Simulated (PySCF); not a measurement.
## SiGe2PH7

SiGe2PH7 is a germylene (divalent Ge1, bonded to 1 Ge + 1 P), neutral, singlet. The structure, one conformer, was relaxed in the gas phase by PBE0-D3(BJ)/def2-SVP. No frequency run checks that it is a minimum.

The strong deshielding of the divalent centre rests on a low-lying excitation, and density functionals tend to overstate it.

SMILES: [SiH3][PH][Ge][GeH3]

```csv
atom,x (Å),y (Å),z (Å)
Ge1,1.446,0.053,-1.849
Ge2,1.075,1.807,-0.105
P3,-0.565,-0.948,-1.444
Si4,-1.067,-1.247,0.733
H5,1.942,1.412,1.116
H6,1.576,3.187,-0.582
H7,-0.374,1.979,0.403
H8,-0.388,-2.290,-1.884
H9,-1.762,-2.566,0.830
H10,0.135,-1.254,1.620
H11,-1.986,-0.160,1.173
```

Shieldings: GIAO PBE0/pcSseg-2. Shifts are against computed references at the same level: H TMS (σ 31.24 ppm), Si TMS (σ 341.3 ppm). Core levels by delta-SCF with SCAN, pcX-2 on the ionised atom and pcseg-1 elsewhere, spin-free X2C (2p3/2 is the spin-free 2p value less a third of a first-order spin-orbit splitting); from the vacuum level, for chosen atoms.

(1) Give the shieldings and core levels atom by atom.

(2) By CAM-B3LYP/def2-SVPD (TDDFT singlets, Tamm-Dancoff triplets, ionisation by delta-SCF), where does absorption start, and what does vertical ionisation take?

Results:

(1) 
| atoms | bonded to | σ (ppm) | δ (ppm) | core level (eV) |
| --- | --- | --- | --- | --- |
| Ge1 | 1 Ge + 1 P | -328.3 | - | - |
| Ge2 | 1 Ge + 3 H | 1628.5 | - | - |
| P3 | 1 Ge + 1 Si + 1 H | 315.5 | - | 2p3/2 135.70 |
| Si4 | 1 P + 3 H | 427.0 | -85.7 | 2p3/2 106.85 |
| H5 H6 H7 | 1 Ge | 26.96 | 4.28 | - |
| H8 | 1 P | 24.87 | 6.37 | - |
| H9 H10 H11 | 1 Si | 26.66 | 4.58 | - |

Values are those of this one static structure, with the three H of a rotating XH3 group averaged; atoms that internal rotation interchanges would show their mean in an NMR spectrum.

(2) The lowest singlet lies at 2.31 eV (f 0.003), the strongest of the first 6 at 5.28 eV (f 0.183), the lowest triplet at 1.51 eV; vertical ionisation takes 8.26 eV.

Shieldings and excitations lack spin-orbit coupling, which matters at and next to atoms heavier than Zn.

The 3 runs behind this took 3.9 min in all, one thread each of Arm Neoverse V1 on a shared host, launched as `OMP_NUM_THREADS=1 python cluster_run.py task.json out`.
